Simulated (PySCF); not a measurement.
Isomers of C8H11P, one GFN2-xTB conformer each. Single-point energies are computed at PBE0/pcSseg-1 (PySCF, gas phase, no added dispersion term), electronic only.

Question: Rank them by PBE0/pcSseg-1 energy, lowest first (kJ/mol).
A. `[CH:1]#[C:2][CH2:3][P:4]([C:5]#[C:6][CH3:7])[CH2:8][CH3:9]` with C2–C3–P4–C5 47°, C3–P4–C8–C9 169°
B. `[CH:1]#[C:2][CH2:3][P@@:4]1(=[CH2:5])[CH:6]=[C:7]1[CH2:8][CH3:9]` with C2–C3–P4–C5 70°, C6–C7–C8–C9 -5°
C. `[CH2:1]=[CH:2][CH:3]1[CH:4]=[CH:5][P:6]([CH3:7])[CH:8]=[CH:9]1` with C1–C2–C3–C4 -120°, C2–C3–C4–C5 -80°, C4–C5–P6–C7 -134°, C5–P6–C8–C9 35°, C2–C3–C9–C8 80°

Answer: C (0.0), A (176.3), B (375.5).

As drawn, the highest has a three-membered ring and a C≡C bond, which the lowest lacks. GFN2-xTB itself gives, in the same order: 0.0, 145.0, 371.5. Both levels put the same isomer lowest; measured from each level's own lowest isomer, the values differ by up to 31.3 kJ/mol (C#CCP(C#CC)CC: 145.0 against 176.3).

Question: Which frontier levels, dipoles and rotational constants go with these structures?

Answer: 
```json
{"SMILES": "C=CC1C=CP(C)C=C1", "HOMO (eV, PBE0/pcSseg-1)": "-6.34", "LUMO (eV)": "-0.21", "dipole (D)": "1.27", "A, B, C (MHz)": "3036, 926.2, 871.2"}
{"SMILES": "C#CCP(C#CC)CC", "HOMO (eV, PBE0/pcSseg-1)": "-6.55", "LUMO (eV)": "0.13", "dipole (D)": "1.28", "A, B, C (MHz)": "1343, 1096, 796.6"}
{"SMILES": "C#CC[P@@]1(=C)C=C1CC", "HOMO (eV, PBE0/pcSseg-1)": "-5.30", "LUMO (eV)": "-0.33", "dipole (D)": "2.74", "A, B, C (MHz)": "1890, 966.0, 781.5"}
```

Timing: 3 timed runs behind this (PBE0/pcSseg-1 NMR shielding; inputs of 20 atoms) needed 42 to 52 s of wall time each, on one thread of various Arm Neoverse and Intel Xeon processors. The hosts were shared with other jobs, which can slow a run.
